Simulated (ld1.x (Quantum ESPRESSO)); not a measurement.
**Ra (Z = 88): TM semilocal pseudisation with PW91, scalar-relativistic reference atom.**

```
Element                 : radium
Generator               : ld1.x (Quantum ESPRESSO) 7.5
Type                    : norm-conserving Troullier–Martins (semilocal form)
Functional              : PW91
Relativity              : scalar-relativistic
Frozen core             : [Rn]
Valence charge          : 2
Reference configuration : 6d0 7s0.5 7p0 (charge +1.5)
Partial waves           : 7s (bound): rc 3.95 bohr; 6d (bound, empty): rc 4.00 bohr; 7p (bound, empty): rc 4.05 bohr
Local potential         : the p channel
Core correction         : none
```

All-electron outer shells of the reference configuration (PW91, scalar-relativistic, ld1.x):

| shell | level (eV) | outermost node (bohr) | outermost maximum (bohr) |
| --- | --- | --- | --- |
| 6p | -25.40 | 0.98 | 1.84 |
| 7s | -10.13 | 1.97 | 3.71 |
| 6d | -8.85 | 1.22 | 2.75 |
| 7p | -6.73 | 2.48 | 4.88 |

Does the generator finish with these settings?

Yes, a potential is produced and its reference levels are reproduced.

Estimate the cutoffs (Ry, on a coarse ladder) from which the occupation-weighted sum of valence levels, in a spherical-Bessel basis at the reference potential, stays within 10 and 1 mRy of its value at 400 Ry.

6 Ry and 6 Ry.

Its largest configuration-test error is +483 meV (6d1 7s1 7p0). 1 of 7 tests not solved or not reliable. Not counted: 6d0 7s1 7p1 (pseudo-atom not self-consistent, printed error -2.3 eV).

The run behind this took 3.9 s (wall time) on one thread (processor not recorded).
